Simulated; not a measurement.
Nudged elastic band run: BClFH₄N

The input (input.yaml):

```yaml
crystal:
  periodic: [false, false, false]
  atoms:
    - { symbol: B, position_ang: [-0.066185, -0.463997, -0.43597] }
    - { symbol: F, position_ang: [0.054241, -0.309307, 0.868015] }
    - { symbol: Cl, position_ang: [1.416695, -0.708725, -1.384811] }
    - { symbol: "N", position_ang: [-1.313832, -0.435588, -1.036491] }
    - { symbol: H, position_ang: [-2.148481, -0.297195, -0.504285] }
    - { symbol: H, position_ang: [-1.448954, -0.546416, -2.018807] }
    - { symbol: H, position_ang: [0.113919, 3.009555, 2.158391] }
    - { symbol: H, position_ang: [0.177897, 2.277171, 2.02316] }
basis:
  gaussian: { orbitals: def2-SVP }
hamiltonian:
  xc: hf
neb:
  order_check: false
  images: 5
  f_tol: 0.05
  max_iterations: 60
  final_atoms:
    - { symbol: B, position_ang: [-0.2605756, 0.76266311, -0.64525117] }
    - { symbol: F, position_ang: [0.08188739, 0.34418481, 2.57700798] }
    - { symbol: Cl, position_ang: [1.35525307, 0.00512015, -0.37849684] }
    - { symbol: "N", position_ang: [-1.31631664, -0.02900663, -1.04361006] }
    - { symbol: H, position_ang: [-1.24555468, -1.01702581, -1.17802633] }
    - { symbol: H, position_ang: [-2.23127076, 0.34580585, -1.18645772] }
    - { symbol: H, position_ang: [-0.35954861, 1.93742026, -0.48004816] }
    - { symbol: H, position_ang: [0.76142583, 0.17633626, 2.0040843] }
  initial_path:
    images:
      - { positions_ang: [[-0.066185, -0.463997, -0.43597], [0.054241, -0.309307, 0.868015], [1.416695, -0.708725, -1.384811], [-1.313832, -0.435588, -1.036491], [-2.148481, -0.297195, -0.504285], [-1.448954, -0.546416, -2.018807], [0.113919, 3.009555, 2.158391], [0.177897, 2.277171, 2.02316]] }
      - { positions_ang: [[-0.04588973, -0.3086119, -0.27595231], [0.02415468, -0.14120778, 1.14621941], [1.4851888, -0.51390589, -1.20570657], [-1.32021604, -0.3142131, -0.94176085], [-2.10397993, -0.48581442, -0.52739538], [-1.48563455, -0.14101751, -1.83774113], [0.10016791, 2.49252637, 1.5553448], [0.13150886, 1.93774222, 1.75619402]] }
      - { positions_ang: [[-0.02559447, -0.1532268, -0.11593462], [-0.00593163, 0.02689144, 1.42442382], [1.5536826, -0.31908677, -1.02660213], [-1.32660009, -0.1928382, -0.8470307], [-2.05947886, -0.67443383, -0.55050576], [-1.5223151, 0.26438098, -1.65667527], [0.08641682, 1.97549774, 0.9522986], [0.08512072, 1.59831344, 1.48922805]] }
      - { positions_ang: [[-0.0052992, 0.00215829, 0.04408307], [-0.03601795, 0.19499066, 1.70262823], [1.62217641, -0.12426766, -0.8474977], [-1.33298413, -0.07146329, -0.75230055], [-2.01497779, -0.86305325, -0.57361613], [-1.55899564, 0.66977947, -1.4756094], [0.07266573, 1.45846911, 0.34925241], [0.03873258, 1.25888466, 1.22226207]] }
      - { positions_ang: [[-0.09039133, 0.2556599, -0.18569501], [0.00328383, 0.24472204, 1.99408815], [1.53320196, -0.08113839, -0.69116408], [-1.3274283, -0.05731107, -0.84940372], [-1.75850342, -0.91437744, -0.7750862], [-1.78308735, 0.56178826, -1.37922551], [-0.07140572, 1.61811949, 0.07281889], [0.27963033, 0.8980352, 1.48286948]] }
      - { positions_ang: [[-0.17548347, 0.50916151, -0.41547309], [0.04258561, 0.29445343, 2.28554807], [1.44422752, -0.03800912, -0.53483046], [-1.32187247, -0.04315885, -0.94650689], [-1.50202905, -0.96570162, -0.97655627], [-2.00717906, 0.45379706, -1.28284162], [-0.21547716, 1.77776988, -0.20361464], [0.52052808, 0.53718573, 1.74347689]] }
      - { positions_ang: [[-0.2605756, 0.76266311, -0.64525117], [0.08188739, 0.34418481, 2.57700798], [1.35525307, 0.00512015, -0.37849684], [-1.31631664, -0.02900663, -1.04361006], [-1.24555468, -1.01702581, -1.17802633], [-2.23127076, 0.34580585, -1.18645772], [-0.35954861, 1.93742026, -0.48004816], [0.76142583, 0.17633626, 2.0040843]] }
```

Command:

```bash
$ dft run input.yaml --threads 1 --pin off --max-ram 2048MiB --backend cpu --events-out ev --progress --plain --runs-dir out
```

Output, in part (warnings, iteration lines):

```
NEB end point (image 0): max|allowed force component| = 2.200e-2 eV/Å (the criterion of neb.relax_end_points is 1.000e-2)
NEB end point (image 6): max|allowed force component| = 1.481e-2 eV/Å (the criterion of neb.relax_end_points is 1.000e-2)
NEB iter   1: max|band force component| = 1.238e1 eV/Å  barrier→ = 5.2765 eV  barrier← = 4.2570 eV  Δτ_max = 0.2000 Å  (250 SCF iters)
NEB iter   2: max|band force component| = 3.378e0 eV/Å  barrier→ = 3.6914 eV  barrier← = 2.6719 eV  Δτ_max = 0.2000 Å  (166 SCF iters)
NEB iter   3: max|band force component| = 2.215e0 eV/Å  barrier→ = 3.1446 eV  barrier← = 2.1250 eV  Δτ_max = 0.1876 Å  (162 SCF iters)
NEB iter   4: max|band force component| = 3.017e0 eV/Å  barrier→ = 2.6412 eV  barrier← = 1.6217 eV  Δτ_max = 0.1020 Å  (167 SCF iters)
NEB iter   5: max|band force component| = 9.726e0 eV/Å  barrier→ = 2.2682 eV  barrier← = 1.2486 eV  Δτ_max = 0.0500 Å  (169 SCF iters)
NEB iter   6: max|band force component| = 2.077e0 eV/Å  barrier→ = 2.2692 eV  barrier← = 1.2497 eV  Δτ_max = 0.0994 Å  (173 SCF iters)
NEB iter   7: max|band force component| = 8.789e-1 eV/Å  barrier→ = 2.1873 eV  barrier← = 1.1677 eV  Δτ_max = 0.1973 Å  (171 SCF iters)
NEB iter   8: max|band force component| = 6.594e-1 eV/Å  barrier→ = 2.0066 eV  barrier← = 0.9871 eV  Δτ_max = 0.1496 Å  (171 SCF iters)
NEB iter   9: max|band force component| = 7.508e-1 eV/Å  barrier→ = 1.9270 eV  barrier← = 0.9075 eV  CI = image 4  Δτ_max = 0.1991 Å  (171 SCF iters)
NEB iter  10: max|band force component| = 3.230e0 eV/Å  barrier→ = 2.9810 eV  barrier← = 1.9615 eV  CI = image 4  Δτ_max = 0.1002 Å  (174 SCF iters)
NEB iter  11: max|band force component| = 3.262e0 eV/Å  barrier→ = 3.0190 eV  barrier← = 1.9995 eV  CI = image 4  Δτ_max = 0.2000 Å  (161 SCF iters)
NEB iter  12: max|band force component| = 1.864e0 eV/Å  barrier→ = 3.3223 eV  barrier← = 2.3027 eV  CI = image 4  Δτ_max = 0.2000 Å  (175 SCF iters)
NEB iter  13: max|band force component| = 1.286e0 eV/Å  barrier→ = 3.4901 eV  barrier← = 2.4705 eV  CI = image 4  Δτ_max = 0.1012 Å  (172 SCF iters)
NEB iter  14: max|band force component| = 2.538e0 eV/Å  barrier→ = 3.4575 eV  barrier← = 2.4379 eV  CI = image 4  Δτ_max = 0.0490 Å  (163 SCF iters)
NEB iter  15: max|band force component| = 1.356e0 eV/Å  barrier→ = 3.4148 eV  barrier← = 2.3952 eV  CI = image 4  Δτ_max = 0.0544 Å  (163 SCF iters)
NEB iter  16: max|band force component| = 8.588e-1 eV/Å  barrier→ = 3.3699 eV  barrier← = 2.3503 eV  CI = image 4  Δτ_max = 0.0978 Å  (165 SCF iters)
NEB iter  17: max|band force component| = 7.381e-1 eV/Å  barrier→ = 3.3016 eV  barrier← = 2.2820 eV  CI = image 4  Δτ_max = 0.0977 Å  (175 SCF iters)
NEB iter  18: max|band force component| = 4.558e-1 eV/Å  barrier→ = 3.2699 eV  barrier← = 2.2504 eV  CI = image 4  Δτ_max = 0.1942 Å  (174 SCF iters)
NEB iter  19: max|band force component| = 6.167e-1 eV/Å  barrier→ = 3.2188 eV  barrier← = 2.1993 eV  CI = image 4  Δτ_max = 0.0980 Å  (171 SCF iters)
NEB iter  20: max|band force component| = 4.332e-1 eV/Å  barrier→ = 3.2179 eV  barrier← = 2.1983 eV  CI = image 4  Δτ_max = 0.0986 Å  (173 SCF iters)
NEB iter  21: max|band force component| = 5.549e-1 eV/Å  barrier→ = 3.2069 eV  barrier← = 2.1873 eV  CI = image 4  Δτ_max = 0.0490 Å  (175 SCF iters)
NEB iter  22: max|band force component| = 4.545e-1 eV/Å  barrier→ = 3.1964 eV  barrier← = 2.1769 eV  CI = image 4  Δτ_max = 0.0477 Å  (168 SCF iters)
NEB iter  23: max|band force component| = 2.588e-1 eV/Å  barrier→ = 3.1936 eV  barrier← = 2.1740 eV  CI = image 4  Δτ_max = 0.0957 Å  (156 SCF iters)
NEB iter  24: max|band force component| = 4.064e-1 eV/Å  barrier→ = 3.1928 eV  barrier← = 2.1733 eV  CI = image 4  Δτ_max = 0.0978 Å  (168 SCF iters)
NEB iter  25: max|band force component| = 4.861e-1 eV/Å  barrier→ = 3.1926 eV  barrier← = 2.1731 eV  CI = image 4  Δτ_max = 0.0982 Å  (147 SCF iters)
NEB iter  26: max|band force component| = 4.446e-1 eV/Å  barrier→ = 3.1925 eV  barrier← = 2.1729 eV  CI = image 4  Δτ_max = 0.0981 Å  (162 SCF iters)
NEB iter  27: max|band force component| = 3.984e-1 eV/Å  barrier→ = 3.1924 eV  barrier← = 2.1729 eV  CI = image 4  Δτ_max = 0.0979 Å  (157 SCF iters)
NEB iter  28: max|band force component| = 3.780e-1 eV/Å  barrier→ = 3.1924 eV  barrier← = 2.1728 eV  CI = image 4  Δτ_max = 0.0983 Å  (156 SCF iters)
NEB iter  29: max|band force component| = 5.120e-1 eV/Å  barrier→ = 3.1924 eV  barrier← = 2.1728 eV  CI = image 4  Δτ_max = 0.0486 Å  (152 SCF iters)
NEB iter  30: max|band force component| = 3.987e-1 eV/Å  barrier→ = 3.1923 eV  barrier← = 2.1728 eV  CI = image 4  Δτ_max = 0.0983 Å  (157 SCF iters)
NEB iter  31: max|band force component| = 3.354e-1 eV/Å  barrier→ = 3.1923 eV  barrier← = 2.1728 eV  CI = image 4  Δτ_max = 0.1957 Å  (150 SCF iters)
NEB iter  32: max|band force component| = 4.140e-1 eV/Å  barrier→ = 3.1923 eV  barrier← = 2.1728 eV  CI = image 4  Δτ_max = 0.0984 Å  (144 SCF iters)
NEB iter  33: max|band force component| = 5.014e-1 eV/Å  barrier→ = 3.1923 eV  barrier← = 2.1728 eV  CI = image 4  Δτ_max = 0.0493 Å  (148 SCF iters)
NEB iter  34: max|band force component| = 2.504e-1 eV/Å  barrier→ = 3.1923 eV  barrier← = 2.1728 eV  CI = image 4  Δτ_max = 0.1011 Å  (147 SCF iters)
NEB iter  35: max|band force component| = 6.985e-2 eV/Å  barrier→ = 3.1923 eV  barrier← = 2.1728 eV  CI = image 4  Δτ_max = 0.1828 Å  (147 SCF iters)
NEB iter  36: max|band force component| = 2.278e-1 eV/Å  barrier→ = 3.1923 eV  barrier← = 2.1728 eV  CI = image 4  Δτ_max = 0.1005 Å  (148 SCF iters)
NEB iter  37: max|band force component| = 2.259e-1 eV/Å  barrier→ = 3.1923 eV  barrier← = 2.1728 eV  CI = image 4  Δτ_max = 0.0999 Å  (146 SCF iters)
NEB iter  38: max|band force component| = 1.160e-1 eV/Å  barrier→ = 3.1923 eV  barrier← = 2.1728 eV  CI = image 4  Δτ_max = 0.2000 Å  (144 SCF iters)
NEB iter  39: max|band force component| = 3.174e-1 eV/Å  barrier→ = 3.1923 eV  barrier← = 2.1728 eV  CI = image 4  Δτ_max = 0.0994 Å  (139 SCF iters)
NEB iter  40: max|band force component| = 4.735e-1 eV/Å  barrier→ = 3.1923 eV  barrier← = 2.1728 eV  CI = image 4  Δτ_max = 0.0489 Å  (148 SCF iters)
NEB iter  41: max|band force component| = 2.057e-1 eV/Å  barrier→ = 3.1923 eV  barrier← = 2.1728 eV  CI = image 4  Δτ_max = 0.0976 Å  (147 SCF iters)
NEB iter  42: max|band force component| = 4.949e-1 eV/Å  barrier→ = 3.1923 eV  barrier← = 2.1728 eV  CI = image 4  Δτ_max = 0.0495 Å  (142 SCF iters)
NEB iter  43: max|band force component| = 1.654e-1 eV/Å  barrier→ = 3.1923 eV  barrier← = 2.1728 eV  CI = image 4  Δτ_max = 0.0989 Å  (145 SCF iters)
NEB iter  44: max|band force component| = 1.506e-1 eV/Å  barrier→ = 3.1923 eV  barrier← = 2.1728 eV  CI = image 4  Δτ_max = 0.0988 Å  (143 SCF iters)
NEB iter  45: max|band force component| = 2.197e-1 eV/Å  barrier→ = 3.1923 eV  barrier← = 2.1728 eV  CI = image 4  Δτ_max = 0.0494 Å  (142 SCF iters)
NEB iter  46: max|band force component| = 2.309e-1 eV/Å  barrier→ = 3.1923 eV  barrier← = 2.1728 eV  CI = image 4  Δτ_max = 0.0245 Å  (143 SCF iters)
NEB iter  47: max|band force component| = 1.725e-1 eV/Å  barrier→ = 3.1923 eV  barrier← = 2.1728 eV  CI = image 4  Δτ_max = 0.0245 Å  (133 SCF iters)
NEB iter  48: max|band force component| = 1.671e-1 eV/Å  barrier→ = 3.1923 eV  barrier← = 2.1728 eV  CI = image 4  Δτ_max = 0.0246 Å  (145 SCF iters)
NEB iter  49: max|band force component| = 1.763e-1 eV/Å  barrier→ = 3.1923 eV  barrier← = 2.1728 eV  CI = image 4  Δτ_max = 0.0492 Å  (142 SCF iters)
NEB iter  50: max|band force component| = 2.089e-1 eV/Å  barrier→ = 3.1923 eV  barrier← = 2.1728 eV  CI = image 4  Δτ_max = 0.0973 Å  (146 SCF iters)
NEB iter  51: max|band force component| = 2.766e-1 eV/Å  barrier→ = 3.1923 eV  barrier← = 2.1728 eV  CI = image 4  Δτ_max = 0.0977 Å  (134 SCF iters)
NEB iter  52: max|band force component| = 3.197e-1 eV/Å  barrier→ = 3.1923 eV  barrier← = 2.1728 eV  CI = image 4  Δτ_max = 0.0978 Å  (147 SCF iters)
NEB iter  53: max|band force component| = 3.755e-1 eV/Å  barrier→ = 3.1923 eV  barrier← = 2.1728 eV  CI = image 4  Δτ_max = 0.0974 Å  (144 SCF iters)
NEB iter  54: max|band force component| = 3.973e-1 eV/Å  barrier→ = 3.1923 eV  barrier← = 2.1728 eV  CI = image 4  Δτ_max = 0.0921 Å  (142 SCF iters)
NEB iter  55: max|band force component| = 6.411e-1 eV/Å  barrier→ = 3.1923 eV  barrier← = 2.1728 eV  CI = image 4  Δτ_max = 0.0445 Å  (134 SCF iters)
NEB iter  56: max|band force component| = 3.792e-1 eV/Å  barrier→ = 3.1923 eV  barrier← = 2.1728 eV  CI = image 4  Δτ_max = 0.0918 Å  (136 SCF iters)
NEB iter  57: max|band force component| = 3.516e-1 eV/Å  barrier→ = 3.1923 eV  barrier← = 2.1728 eV  CI = image 4  Δτ_max = 0.1812 Å  (146 SCF iters)
NEB iter  58: max|band force component| = 2.798e-1 eV/Å  barrier→ = 3.1923 eV  barrier← = 2.1728 eV  CI = image 4  Δτ_max = 0.0777 Å  (133 SCF iters)
NEB iter  59: max|band force component| = 1.693e-1 eV/Å  barrier→ = 3.1923 eV  barrier← = 2.1728 eV  CI = image 4  Δτ_max = 0.0935 Å  (131 SCF iters)
NEB iter  60: max|band force component| = 6.311e-2 eV/Å  barrier→ = 3.1923 eV  barrier← = 2.1728 eV  CI = image 4  Δτ_max = 0.0477 Å  (145 SCF iters)
Error: NEB band did not converge after 60 iterations: max|band force component| = 6.31e-2 eV/Å (threshold 5.0e-2); raise `neb.max_iterations` in a new run, which can start from the last band evaluated (`neb.initial_path`, with `crystal.atoms` and `neb.final_atoms` set to its first and last images), …
```

It did not converge within its limit. The band didn't meet its force threshold, so its energies are provisional: the largest band force was still 0.06 eV/Å, and over the last iterations the top stayed at 3.19 eV. Neighbouring images lie up to 2.9 Å apart, so the band is torn or far too coarse. The orbitals stay closed-shell, which can raise the energy where a bond breaks towards radicals; this wasn't checked here.

Final band (atoms are numbered from 1 in the order of the input):

```
image  path coordinate (Å)  energy (eV)  B1–F2 (Å)  H7–H8 (Å)  B1–H7 (Å)
    0                 0.00         0.00       1.32       0.75       4.34
    1                 2.89         0.00       1.32       0.75       4.05
    2                 5.78         0.01       1.32       0.75       3.92
    3                 8.68         0.00       1.32       0.75       4.12
    4                11.57         3.19       1.65       1.00       1.36
    5                13.02         1.15       2.95       2.13       1.20
    6                14.48         1.02       3.27       3.24       1.19
```

Time of the run: 3.3 min on 1 thread of Intel(R) Xeon(R) 6975P-C (Granite Rapids) (shared host), peak memory 0.15 GiB.
